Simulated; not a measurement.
[CpRu(CO)2]2 bridged (C14H10O4Ru2), relaxed as a singlet with RKS PBE-D4/def2-SVP, starting from the GFN2-xTB geometry. Force threshold 0.03 eV/Å.

In the def2 sets Ru takes a core potential; there is no spin–orbit coupling. The restricted singlet is unstable towards broken spin symmetry in Hartree–Fock (as tested in another run); at PBE-D4/def2-SVP this wasn't settled.

Start:

```xyz
30

Ru    0.107    0.212    1.373
C    -1.616    0.846    1.539
O    -2.687    1.243    1.680
C     0.479    1.369   -0.252
O     0.858    2.452   -0.448
Ru   -0.108   -0.216   -1.372
C     1.616   -0.845   -1.543
O     2.686   -1.241   -1.688
C    -0.478   -1.375    0.252
O    -0.852   -2.460    0.451
C     2.206   -0.506    1.875
C     1.312   -1.217    2.719
C     0.618   -0.275    3.506
C     1.145    1.032    3.199
C     2.150    0.870    2.225
C    -1.089   -0.985   -3.245
C    -2.110   -0.924   -2.276
C    -2.236    0.429   -1.858
C    -1.372    1.225   -2.657
C    -0.626    0.360   -3.484
H     2.977   -0.959    1.265
H     1.242   -2.293    2.804
H    -0.032   -0.501    4.344
H     0.949    1.931    3.769
H     2.821    1.640    1.869
H    -0.844   -1.844   -3.858
H    -2.745   -1.742   -1.967
H    -3.032    0.813   -1.234
H    -1.354    2.305   -2.686
H     0.016    0.660   -4.303
```

| step | energy (eV) | largest force component (eV/Å) | SCF passes |
| --- | --- | --- | --- |
| 1 | -27998.9720 | 1.742 | 28 |
| 2 | -27999.4028 | 0.711 | 31 |
| 3 | -27999.4750 | 0.181 | 25 |
| 4 | -27999.4786 | 0.066 | 27 |
| 5 | -27999.4787 | 0.037 | 27 |
| 6 | -27999.4790 | 0.010 | 28 |

Force components are those of the run's own axes.

End:

```csv
atom,x (Å),y (Å),z (Å)
Ru1,0.133,0.199,1.336
C2,-1.590,0.836,1.517
O3,-2.677,1.243,1.663
C4,0.489,1.402,-0.258
O5,0.876,2.510,-0.461
Ru6,-0.133,-0.200,-1.336
C7,1.590,-0.834,-1.518
O8,2.677,-1.240,-1.664
C9,-0.489,-1.404,0.258
O10,-0.874,-2.512,0.461
C11,2.272,-0.527,1.877
C12,1.330,-1.242,2.695
C13,0.621,-0.288,3.485
C14,1.152,1.029,3.180
C15,2.178,0.869,2.202
C16,-1.096,-0.985,-3.224
C17,-2.136,-0.924,-2.249
C18,-2.300,0.450,-1.861
C19,-1.391,1.247,-2.638
C20,-0.631,0.370,-3.467
H21,2.960,-0.973,1.149
H22,1.154,-2.324,2.679
H23,-0.160,-0.511,4.222
H24,0.838,1.973,3.642
H25,2.761,1.678,1.745
H26,-0.733,-1.889,-3.728
H27,-2.680,-1.780,-1.834
H28,-3.015,0.828,-1.119
H29,-1.269,2.335,-2.570
H30,0.143,0.665,-4.185
```

By distances, no bond broke or formed. The bond that changes most is Ru1–Ru6, from 2.79 to 2.72 Å (atoms count from 1).

No frequencies were taken in this run, so the end may be a saddle point.

It took 17 s on 2 threads of AMD EPYC 7R13 on a shared host and a share (18 GiB) of an NVIDIA H100 80GB HBM3.
